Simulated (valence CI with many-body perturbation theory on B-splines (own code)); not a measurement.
**Bh XCIII: electric-dipole lines**

Method: relativistic CI+MBPT: five valence electrons over a frozen Dirac-Fock core [Ne], a basis of 11 s, 11 p, 10 d, 8 f, 5 g, 2 h functions for each j, with the one-electron correlation potential Σ1 (screened to all orders), the two-electron term Σ2, the three-electron term Σ3, Breit, model QED; selected single and double excitations, second order for the rest, scaled by the run's own slope (own B-spline code, finite nucleus).

The last digits are not significant, and no measured levels were compared; by estimate large intervals hold to a few tenths of a per cent, small ones and those within an open d or f shell to about a per cent. Among the levels kept, up to 3900 cm⁻¹ of a level comes from second order outside the variational space, and about a tenth of that is noise between levels of different J, which matters for small intervals.

Lines 201 to 250 of 567 in falling wavelength, among levels below 6007.7 eV, chosen from the strongest by gf and those to the six lowest levels. Wavelengths and rates use the calculated energies. Electric multipoles are in the length gauge, E1 and E2 with the static RPA response of the core. Weak lines are less certain than strong ones. Lines between different terms over intervals too small for the method are left out, as are lines whose strength nearly cancels. The highest levels of a list are the least certain.

Levels are named by their leading jj configuration (3d3/2^4 stands for four electrons in 3d with j = 3/2), which in mixed levels can hold well under half, so a name can repeat and another be missing. Letters in brackets count levels of one name in rising energy.

```csv
λ vac (Å),Upper,Lower,A (s⁻¹),S (a.u.)
4.777,(3s 3p1/2 3p3/2^3) J=3/2 [a],(3s^2 3p1/2 3p3/2^2) J=5/2,7.18e+11,1.54e-04
4.772,(3s 3p1/2 3p3/2^2 3d5/2) J=1/2 [a],(3s^2 3p1/2 3p3/2 3d5/2) J=3/2 [a],1.78e+13,1.91e-03
4.772,(3s 3p1/2 3p3/2^2 3d5/2) J=11/2,(3s^2 3p1/2 3p3/2 3d5/2) J=9/2,1.41e+13,9.09e-03
4.771,(3s 3p1/2^2 3p3/2 3d3/2) J=5/2 [a],(3s^2 3p1/2^2 3d3/2) J=3/2,3.26e+11,1.05e-04
4.767,(3s 3p1/2 3p3/2^2 3d5/2) J=9/2 [b],(3s^2 3p1/2 3p3/2 3d5/2) J=9/2,1.04e+13,5.54e-03
4.766,(3s 3p1/2^2 3p3/2 3d3/2) J=3/2 [a],(3s^2 3p1/2^2 3d3/2) J=3/2,2.04e+12,4.37e-04
4.766,(3s 3p1/2 3p3/2^2 3d5/2) J=7/2 [b],(3s^2 3p1/2 3p3/2 3d5/2) J=5/2 [b],7.52e+12,3.22e-03
4.765,(3s 3p1/2 3p3/2^2 3d3/2) J=5/2 [a],(3s^2 3p1/2 3p3/2 3d3/2) J=3/2 [a],1.00e+13,3.22e-03
4.763,(3s 3p1/2^2 3p3/2 3d5/2) J=5/2,(3s^2 3p1/2^2 3d5/2) J=5/2,7.33e+12,2.35e-03
4.761,(3s 3p1/2^2 3p3/2^2) J=5/2,(3s^2 3p1/2^2 3p3/2) J=3/2,9.98e+12,3.19e-03
4.761,(3s 3p1/2 3p3/2^2 3d5/2) J=9/2 [c],(3s^2 3p1/2 3p3/2 3d5/2) J=7/2 [b],1.51e+13,8.02e-03
4.757,(3s 3p1/2 3p3/2^2 3d3/2) J=5/2 [e],(3s^2 3p1/2 3p3/2 3d3/2) J=3/2 [c],1.10e+13,3.50e-03
4.756,(3s 3p1/2^2 3p3/2 3d3/2) J=1/2 [a],(3s^2 3p1/2^2 3d3/2) J=3/2,3.40e+11,3.61e-05
4.751,(3s 3p1/2 3p3/2^2 3d3/2) J=7/2 [a],(3s^2 3p1/2 3p3/2 3d3/2) J=5/2 [a],2.46e+13,1.04e-02
4.749,(3s 3p1/2 3p3/2^2 3d3/2) J=7/2 [c],(3s^2 3p1/2 3p3/2 3d3/2) J=5/2 [b],3.42e+13,1.45e-02
4.748,(3s 3p1/2 3p3/2 3d3/2^2) J=3/2 [g],(3s^2 3p1/2 3d3/2^2) J=3/2,1.37e+13,2.90e-03
4.748,(3s 3p1/2 3p3/2^3) J=3/2 [a],(3s^2 3p1/2 3p3/2^2) J=3/2,2.89e+13,6.10e-03
4.747,(3s 3p1/2 3p3/2^2 3d5/2) J=3/2 [b],(3s^2 3p1/2 3p3/2 3d5/2) J=5/2 [b],7.75e+12,1.64e-03
4.744,(3s 3p1/2 3p3/2^2 3d3/2) J=9/2,(3s^2 3p1/2 3p3/2 3d3/2) J=7/2,2.67e+13,1.41e-02
4.744,(3s 3p1/2^2 3p3/2 3d5/2) J=7/2 [a],(3s^2 3p1/2^2 3d5/2) J=5/2,1.06e+12,4.48e-04
4.743,(3s 3p1/2 3p3/2^2 3d3/2) J=3/2 [f],(3s^2 3p1/2 3p3/2 3d3/2) J=3/2 [c],5.17e+12,1.09e-03
4.743,(3s 3p1/2 3p3/2^2 3d5/2) J=5/2 [d],(3s^2 3p1/2 3p3/2 3d5/2) J=3/2 [b],4.60e+12,1.45e-03
4.742,(3s 3p1/2 3p3/2^2 3d5/2) J=7/2 [c],(3s^2 3p1/2 3p3/2 3d5/2) J=5/2 [b],1.34e+13,5.65e-03
4.736,(3s 3p1/2 3p3/2^2 3d5/2) J=3/2 [c],(3s^2 3p1/2 3p3/2 3d5/2) J=1/2,1.52e+13,3.18e-03
4.735,(3s 3p1/2 3p3/2^2 3d5/2) J=5/2 [a],(3s^2 3p1/2 3p3/2 3d5/2) J=3/2 [a],1.29e+13,4.06e-03
4.734,(3s 3p1/2 3p3/2^2 3d5/2) J=5/2 [c],(3s^2 3p1/2 3p3/2 3d5/2) J=5/2 [b],1.51e+13,4.74e-03
4.734,(3p1/2^2 3p3/2^2 3d3/2) J=1/2,(3s 3p1/2^2 3p3/2 3d3/2) J=1/2 [b],2.76e+13,2.89e-03
4.732,(3s 3p1/2 3p3/2^2 3d3/2) J=1/2 [c],(3s^2 3p1/2 3p3/2 3d3/2) J=3/2 [c],1.49e+13,1.55e-03
4.730,(3s 3p1/2^2 3p3/2 3d5/2) J=3/2 [a],(3s^2 3p1/2^2 3d5/2) J=5/2,5.14e+12,1.07e-03
4.729,(3s 3p1/2 3p3/2 3d3/2^2) J=3/2 [g],(3s^2 3p1/2 3d3/2^2) J=1/2,1.00e+13,2.09e-03
4.728,(3s^2 3p3/2 3d3/2^2) J=3/2 [a],(3s^2 3p1/2 3p3/2 3d3/2) J=3/2 [c],1.53e+13,3.20e-03
4.726,(3s 3p1/2 3p3/2^2 3d3/2) J=3/2 [b],(3s^2 3p1/2 3p3/2 3d3/2) J=3/2 [b],8.64e+12,1.80e-03
4.726,(3s 3p1/2 3p3/2^2 3d5/2) J=3/2 [a],(3s^2 3p1/2 3p3/2 3d5/2) J=5/2 [a],2.27e+13,4.73e-03
4.724,(3s 3p1/2 3p3/2^2 3d5/2) J=7/2 [b],(3s^2 3p1/2 3p3/2 3d5/2) J=5/2 [a],1.13e+13,4.72e-03
4.723,(3s 3p1/2 3p3/2^2 3d5/2) J=5/2 [b],(3s^2 3p1/2 3p3/2 3d5/2) J=5/2 [a],5.48e+12,1.71e-03
4.722,(3s 3p1/2 3p3/2^2 3d3/2) J=3/2 [b],(3s^2 3p1/2 3p3/2 3d3/2) J=1/2 [b],1.03e+13,2.14e-03
4.721,(3s 3p1/2 3p3/2^2 3d5/2) J=5/2 [e],(3s^2 3p1/2 3p3/2 3d5/2) J=3/2 [b],1.83e+13,5.71e-03
4.719,(3s 3p1/2 3p3/2^2 3d5/2) J=1/2 [c],(3s^2 3p1/2 3p3/2 3d5/2) J=1/2,1.34e+13,1.39e-03
4.718,(3s 3p1/2 3p3/2^3) J=1/2,(3s^2 3p1/2 3p3/2^2) J=1/2,3.13e+13,3.25e-03
4.717,(3s 3p1/2 3p3/2^2 3d3/2) J=1/2 [c],(3s^2 3p1/2 3p3/2 3d3/2) J=1/2 [c],4.29e+13,4.44e-03
4.716,(3s 3p1/2 3p3/2^2 3d5/2) J=5/2 [d],(3s^2 3p1/2 3p3/2 3d5/2) J=7/2 [b],1.11e+13,3.45e-03
4.715,(3s 3p1/2 3p3/2^3) J=5/2,(3s^2 3p1/2 3p3/2^2) J=5/2,3.38e+13,1.05e-02
4.713,(3s 3p1/2 3p3/2^2 3d5/2) J=1/2 [c],(3s^2 3p1/2 3p3/2 3d5/2) J=3/2 [b],1.94e+13,2.00e-03
4.713,(3s 3p1/2 3p3/2^2 3d5/2) J=5/2 [b],(3s^2 3p1/2 3p3/2 3d5/2) J=3/2 [a],6.71e+12,2.08e-03
4.713,(3s 3p1/2 3p3/2 3d3/2^2) J=5/2 [b],(3s 3p1/2^2 3p3/2 3d3/2) J=5/2 [b],1.34e+13,4.17e-03
4.712,(3s 3p1/2 3p3/2 3d3/2^2) J=3/2 [d],(3s 3p1/2^2 3p3/2 3d3/2) J=5/2 [b],9.15e+12,1.89e-03
4.711,(3s 3p1/2 3p3/2 3d3/2^2) J=5/2 [a],(3s 3p1/2^2 3p3/2 3d3/2) J=3/2 [a],9.77e+12,3.02e-03
4.710,(3s 3p1/2^2 3p3/2 3d5/2) J=7/2 [b],(3s^2 3p1/2^2 3d5/2) J=5/2,2.39e+13,9.87e-03
4.708,(3s 3p1/2 3p3/2 3d3/2^2) J=1/2 [c],(3s^2 3p1/2 3d3/2^2) J=1/2,4.34e+13,4.47e-03
4.707,(3s 3p1/2 3p3/2^3) J=3/2 [b],(3s^2 3p1/2 3p3/2^2) J=1/2,5.41e+12,1.11e-03
```

Run time: the run behind this took 2.5 min of wall time on one thread of Arm Neoverse V1. The host was shared with other jobs, which can slow a run.
